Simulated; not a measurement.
Reaction (formal exchange of groups at the Sb–C bond): `[CH3][Sb]([CH3])[SH]` + `C=CC(C)C` → `[CH3][SbH][SH]` + `C=CC(C)CC`

Isolated molecules relaxed with PBE0-D4/def2-TZVP; ΔE leaves out vibrations. CBS: MP2 limit from def2 TZ/QZ plus the TZ coupled-cluster correction, frozen cores. def2 core potentials past Kr. For Sb outer-core shells are correlated without core-valence functions, which leaves a few kJ/mol of doubt a bond. Each species was taken in one conformer, which may not be the lowest.

| species | SCS-MP2/def2-QZVPP energy (Eh) |
| --- | --- |
| `[CH3][Sb]([CH3])[SH]` | -717.80337 |
| `C=CC(C)C` | -196.14927 |
| `[CH3][SbH][SH]` | -678.55225 |
| `C=CC(C)CC` | -235.38705 |

Question: Work out ΔE.

Answer: ΔE = (-678.55225) + (-235.38705) − (-717.80337) − (-196.14927) = 0.01334 Eh = +35.0 kJ/mol. CCSD(T)/CBS gives +35.2 kJ/mol.

Largest T1 diagnostic among the species: 0.012.

In def2-TZVPP, CCSD(T) changes the Hartree–Fock value by +8.3 kJ/mol (the triples alone add +1.7 kJ/mol) and MP2 changes it by +14.2 kJ/mol.

Wall times of runs on species here: CCSD(T)/def2-TZVPP single point (4 runs), 16 s to 17 min each. They ran on 2 to 4 threads of AMD EPYC 7R13 or Arm Neoverse V1, plus one NVIDIA H100 GPU for one of the runs. Shared hosts and GPUs; development build.
